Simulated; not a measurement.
The numbers below are computed, except where a source is named.
Tc4+, 39 electrons, occupied as [Kr] 4d2 4f1 (not the ground configuration).

Level of theory: scalar-relativistic Kohn-Sham, r2SCAN, spin-polarised, spherical densities, finite nucleus; open shells are filled with parallel spins first (spin-orbit coupling, left out, can overturn this in heavy ions); meta-GGA in the generalised Kohn-Sham scheme; Fermi nuclear charge, rms radius 4.4112 fm (a radial shooting solver on a logarithmic mesh with Libxc functionals).

Energy parts (hartree):
part                        energy
total                  -4281.58307
kinetic                 4421.42137
electron-nucleus      -10242.08781
Hartree                 1666.05543
exchange-correlation    -126.97206

Orbitals (lengths in bohr, moments of r in powers of bohr):
1s down: occ. 1; eigenvalue (hartree) -770.5746; <r> 0.03429
1s up: occ. 1; eigenvalue (hartree) -770.5738; <r> 0.03429
2s up: occ. 1; eigenvalue (hartree) -112.1627; <r> 0.1495
2s down: occ. 1; eigenvalue (hartree) -112.1440; <r> 0.1495
2p up: occ. 3; eigenvalue (hartree) -100.5019; <r> 0.1304
2p down: occ. 3; eigenvalue (hartree) -100.4885; <r> 0.1304
3s up: occ. 1; eigenvalue (hartree) -21.39200; <r> 0.4141
3s down: occ. 1; eigenvalue (hartree) -21.38579; <r> 0.4142
3p up: occ. 3; eigenvalue (hartree) -17.52903; <r> 0.4154
3p down: occ. 3; eigenvalue (hartree) -17.52075; <r> 0.4154
3d up: occ. 5; eigenvalue (hartree) -11.30199; <r> 0.3984
3d down: occ. 5; eigenvalue (hartree) -11.28620; <r> 0.3983
4s up: occ. 1; eigenvalue (hartree) -4.70262; <r> 1.041
4s down: occ. 1; eigenvalue (hartree) -4.61247; <r> 1.036
4p up: occ. 3; eigenvalue (hartree) -3.61312; <r> 1.133
4p down: occ. 3; eigenvalue (hartree) -3.51294; <r> 1.126
4d up: occ. 2; eigenvalue (hartree) -2.01276; <r> 1.396
4d down: occ. 0; eigenvalue (hartree) -1.88620; <r> 1.373
4f up: occ. 1; eigenvalue (hartree) -0.76026; <r> 2.713

The highest occupied level is 4f up at -20.688 eV. The configuration is held as typed, so some empty levels lie below it. The electron density at the nucleus is 1.022e+05 e/bohr^3 (large components only). Spin moment in Bohr magnetons: 3. Summed over all electrons, <r^2> = 27.96 bohr^2, which gives a Langevin (diamagnetic) susceptibility term of -22.1 x 10^-6 cm^3/mol.

Cost: the run behind this took 0.13 s on one thread (processor not recorded).
